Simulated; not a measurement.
## Which is lower?

The two ends of one reaction step of CH6O2SSi, closed shell (PBE0-D4/def2-TZVP).

A:

```
11
angstrom
Si -1.3726 0.3979 0.7315
C 1.3797 -0.1341 -1.2011
S -2.6838 0.9701 -0.5655
H 0.4148 0.1490 -1.6260
O -0.3220 1.3242 1.5333
O -1.1148 -1.1089 1.2846
H 1.8348 0.7341 -0.7256
H 2.0259 -0.4911 -2.0027
H 1.2492 -0.9320 -0.4688
H 0.2714 0.8733 2.1405
H -1.6825 -1.7826 0.8999
```

B:

```tsv
atom	x (Å)	y (Å)	z (Å)
Si1	-0.2767	0.0094	0.3481
C2	1.2395	-0.3495	-0.6463
S3	-1.8831	0.7456	-0.8731
H4	-1.1081	1.6042	-1.5561
O5	0.1816	1.0743	1.4984
O6	-0.9087	-1.3018	1.1077
H7	1.6159	0.5568	-1.1258
H8	1.0338	-1.0883	-1.4232
H9	2.0243	-0.7386	0.0072
H10	-0.5025	1.4098	2.0805
H11	-1.4160	-1.9220	0.5826
```

Computed with an electronic-structure code (basis: def2-TZVPP); correlated methods freeze the cores. B3LYP uses VWN-RPA correlation.

Which structure is lower at CCSD(T), and by how much? (An estimate is asked for; the value comes from the calculation.)

The calculation gives: B, by 19.96 kcal/mol (electronic energy, against the other). By their contacts, A is a complex of SiH₂SO₂ ([OH][Si]([OH])[S]) + CH₄ and B is CH₆O₂SSi ([CH3][Si]([OH])([OH])[SH]).

All methods give the same order:

```csv
method,E(B) − E(A) (kcal/mol)
SPW92,-23.83
PBE-D4,-18.71
BLYP-D4,-15.85
r2SCAN-D4,-19.72
B97M-V,-17.39
PBE0-D4,-21.34
B3LYP-D4,-18.29
r2SCAN0-D4,-21.55
BHLYP-D4,-20.86
CAM-B3LYP-D4,-20.56
wB97X-V,-22.04
wB97M-V,-20.60
B2PLYP,-18.09
PBE-QIDH,-22.10
RPA on PBE,-18.91
HF,-19.16
MP2,-19.45
CCSD,-20.54
CCSD(T),-19.96
```

T1 diagnostic: at most 0.013.

Labels in which every atom is bracketed show which atoms are joined, not bond orders.

For scale, one of the runs: CCSD(T)/def2-TZVPP, 261 basis functions, launched by `dft run in.yaml --threads 8 --pin off --events-out ev --progress --plain --max-ram 19148MiB`. Hardware: 8 CPU threads of an Intel Xeon Platinum 8488C, shared host. Wall time 76 s; peak host memory 6.2 GiB.
